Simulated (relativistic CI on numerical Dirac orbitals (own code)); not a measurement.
# Sensitivity of the levels of Ds XIII to α and to the nuclear radius

Method of calculation: Dirac-Coulomb-Breit CI, orbitals from a KLI potential per configuration, derivatives by finite differences, unscaled Slater integrals, QED left out (own radial code, finite nucleus).

Configurations in the expansion (outside the closed core [Xe] 4f14 5d10): 5f12.6s2.6p6, 5f14.6s2.6p4, 5f13.6s2.6p5, 5f14.6p6, 5f14.6s.6p5, 5f13.6s.6p6, 5f13.6s2.6p4.6d, 5f13.6s2.6p4.7s. Levels of other configurations are missing.

With x = (α/α₀)² − 1 an excitation energy changes as ω = ω₀ + qx; K = 2q/ω₀ is the relative enhancement. Terms are leading LS components, so labels can repeat. The field-shift factor is F = δν/δ⟨r²⟩ for the transition from the lowest level.

Lowest level 5f14.6s2.6p4 3P_2.

| Level | ω₀ (cm⁻¹) | q (cm⁻¹) | K | F (GHz/fm²) |
| --- | --- | --- | --- | --- |
| 5f14.6s2.6p4 1S_0 | 27658 | 4804 | 0.347 | -24.5 |
| 5f13.6s2.6p5 3F_4 | 173715 | -208400 | -2.4 | 174 |
| 5f13.6s2.6p5 1F_3 | 174591 | -209100 | -2.39 | 174 |
| 5f13.6s2.6p5 3G_5 | 178209 | -210900 | -2.37 | 176 |
| 5f13.6s2.6p5 1D_2 | 194151 | -202700 | -2.09 | 168 |
| 5f13.6s2.6p5 3F_3 | 213466 | -174400 | -1.63 | 199 |
| 5f13.6s2.6p5 3F_2 | 221679 | -171800 | -1.55 | 197 |
| 5f13.6s2.6p5 3G_4 | 229498 | -173900 | -1.52 | 200 |
| 5f13.6s2.6p5 3D_1 | 232116 | -173500 | -1.5 | 202 |
| 5f14.6s2.6p4 3P_1 | 354878 | 664600 | 3.75 | -1170 |
| 5f12.6s2.6p6 3H_6 | 365997 | -424800 | -2.32 | 354 |
| 5f14.6s2.6p4 1D_2 | 368482 | 606600 | 3.29 | -1090 |
| 5f12.6s2.6p6 3F_4 | 372187 | -425300 | -2.29 | 354 |

At this charge transitions that keep the count of f electrons are usually good to a few per cent. Terms inside the open d or f shell come out 10 to 20 % too wide with unscaled integrals. Levels and lines within the n = 5 or 6 shells can be off by up to 10 % or somewhat more, and those that change n by about 2 %, since core polarisation is missing. Levels that differ in their count of f electrons can be misplaced by several ten thousand cm⁻¹, since the correlation energy of f electrons is missing or only estimated; rates across such gaps can be off by orders of magnitude. The computed lowest level isn't the tabulated ground level, which NIST ASD gives as 5f12 3H6; for such ions that label comes from theory and may be the wrong one.
